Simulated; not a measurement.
Initial-state core-level shifts of the astatine ion At+ when its valence configuration changes from [Hg] 6p4. Method: non-relativistic Kohn-Sham, LDA (Slater exchange, Perdew-Wang correlation), spin-polarised, spherical densities, point nucleus; open shells are filled with parallel spins first (spin-orbit coupling, left out, can overturn this in heavy ions); relativity is left out, which matters for an element this heavy; computed with a radial shooting solver on a logarithmic mesh with Libxc functionals. Shifts are changes of the shell-averaged eigenvalues in eV (positive: less bound); the change of the density at the nucleus, which sets a Mossbauer isomer shift, is in e/bohr^3, on a base of 4.413e+05.

| valence | 2p | 4s | 5s | 5p | density at nucleus |
|---|---|---|---|---|---|
| [Xe] 4f14 5d10 6p6 | -2.207 | -2.245 | -2.167 | -2.147 | -84.74 |
| [Xe] 4f14 5d9 6s2 6p5 | -7.775 | -7.346 | -6.260 | -6.027 | +13.82 |
| [Xe] 4f13.5 5d9 6s2 6p5.5 | -21.018 | -18.772 | -11.325 | -10.716 | +37.85 |
| [Xe] 4f13 5d10 6s2 6p5 | -26.471 | -22.812 | -10.138 | -9.392 | +47.88 |
| [Xe] 4f14 5d9 6s1.5 6p5.5 | -8.301 | -7.881 | -6.774 | -6.536 | -8.53 |
| [Xe] 4f14 5d10 6s1 6p5 | -1.100 | -1.120 | -1.084 | -1.074 | -41.66 |
| [Xe] 4f13 5d9 6s2 6p6 | -34.459 | -30.285 | -16.399 | -15.418 | +62.28 |
| [Xe] 4f14 5d8 6s2 6p6 | -15.622 | -14.706 | -12.421 | -11.949 | +27.99 |
| [Xe] 4f14 5d9 6s1 6p6 | -8.823 | -8.413 | -7.284 | -7.040 | -31.11 |

Time and hardware: 10 timed runs behind this needed 0.2 to 0.22 s of wall time each (median 0.21 s), on one thread (processor not recorded).
